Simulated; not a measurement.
All-electron atom: Zr3+ in [Kr] 4d1 (the NIST ground configuration). Method: scalar-relativistic Kohn-Sham, AM05, spin-polarised, spherical densities, point nucleus; open shells are filled with parallel spins first (spin-orbit coupling, left out, can overturn this in heavy ions); computed with a radial shooting solver on a logarithmic mesh with Libxc functionals.

X-ray form factor f0, the Fourier transform of the density (f0(0) = 37):

sin(theta)/lambda (1/angstrom)  f0 (electrons)
0.05                                    36.563
0.1                                     35.337
0.15                                    33.539
0.2                                     31.435
0.25                                    29.260
0.3                                     27.184
0.4                                     23.627
0.5                                     20.875
0.6                                     18.662
0.8                                     14.973
1                                       11.879
1.25                                     9.018
1.5                                      7.248
2                                        5.552

Timing: the run behind this needed 0.22 s of wall time on one thread (processor not recorded).
